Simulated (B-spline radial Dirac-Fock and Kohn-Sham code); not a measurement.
## The L3 (2p3/2) hole of actinium ions: width and yield against charge

Level of theory: independent-particle rates on relativistic LDA orbitals of the hole state (multipoles up to L = 3, Coulomb Auger matrix elements, transition energies from Dirac-Fock); a radial B-spline solver. Tabulated ground configurations, configuration averages; single configurations, so decays that open only by mixing (as 1s 2s² with 1s 2p² in Be-like ions) are missing and such tiny yields are far too low.

```csv
ion,configuration,radiative (eV),non-radiative (eV),yield
Ac,[Rn] 6d1 7s2,3.06,4.42,0.409
Ac⁺,[Rn] 7s2,3.06,4.42,0.409
Ac²⁺,[Rn] 7s1,3.06,4.42,0.409
Ac³⁺,[Xe] 4f14 5d10 6s2 6p6,3.06,4.42,0.409
Ac⁴⁺,[Xe] 4f14 5d10 6s2 6p5,3.06,4.42,0.409
Ac⁵⁺,[Xe] 4f14 5d10 6s2 6p4,3.06,4.42,0.409
Ac⁶⁺,[Xe] 4f14 5d10 6s2 6p3,3.06,4.42,0.409
Ac⁷⁺,[Xe] 4f14 5d10 6s2 6p2,3.06,4.42,0.409
```

Values without a named source are computed, but for edge energies of neutral atoms, which are taken from tables.
